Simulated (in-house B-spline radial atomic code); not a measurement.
Ionisation energies with and without relativity, with size and susceptibility from the Dirac run. Dirac energy differences include first-order Breit, QED and recoil terms. NIST's values go from ground level to ground level; the uncertainty of those that are theory runs from under 0.1 % in few-electron ions to several per cent in heavy many-electron ones. Computed with a B-spline radial code for spherical atoms: non-relativistic Hartree-Fock and Dirac-Hartree-Fock, averages of the configuration (point nuclei without relativity, finite nuclei with it).

Some pairs differ by more than the removed electron.

```
ion      configuration  configuration after  ionisation non-relativistic (eV)  ionisation Dirac Breit and QED (eV)  tabulated value (eV)  tabulated kind  radius at density 0.001 (bohr)  diamagnetic susceptibility (10⁻⁶ cm³/mol)
Ni+           [Ar] 3d9             [Ar] 3d8                            16.784                               16.612              18.16884        measured                           3.226                                    -15.169
Ge+  [Ar] 3d10 4s2 4p1        [Ar] 3d10 4s2                            15.151                               15.142              15.93461        measured                           3.987                                     -22.57
Nb+           [Kr] 4d4             [Kr] 4d3                            12.693                               12.461                 14.32  semi-empirical                           4.041                                    -31.154
Sb+  [Kr] 4d10 5s2 5p2    [Kr] 4d10 5s2 5p1                            15.374                               15.401                16.626        measured                           4.318                                    -38.456
Os+  [Xe] 4f14 5d6 6s1        [Xe] 4f14 5d6                                 ?                                    ?                     ?  semi-empirical                               ?                                          ?
Np+   [Rn] 5f4 6d1 7s1             [Rn] 5f5                             4.642                               11.187                  11.5  semi-empirical                            4.81                                    -63.506
Am+       [Rn] 5f7 7s1             [Rn] 5f7                                 ?                                    ?                     ?  semi-empirical                               ?                                          ?
Bh+  [Rn] 5f14 6d4 7s2    [Rn] 5f14 6d4 7s1                            12.592                               16.694                  17.5  semi-empirical                           4.424                                    -57.591
```

(1) Fill in the row of Os+.

(2) Fill in the row of Am+.

Answers

(1) ionisation non-relativistic (eV): 13.285; ionisation Dirac Breit and QED (eV): 15.163; tabulated value (eV): 17; radius at density 0.001 (bohr): 4.186; diamagnetic susceptibility (10⁻⁶ cm³/mol): -42.023.

(2) ionisation non-relativistic (eV): 9.299; ionisation Dirac Breit and QED (eV): 10.800; tabulated value (eV): 11.7; radius at density 0.001 (bohr): 4.586; diamagnetic susceptibility (10⁻⁶ cm³/mol): -58.606.

Run times: 32 timed runs behind this took 0.04 to 2.7 s of wall time each (median 0.73 s), on one thread (processor not recorded).
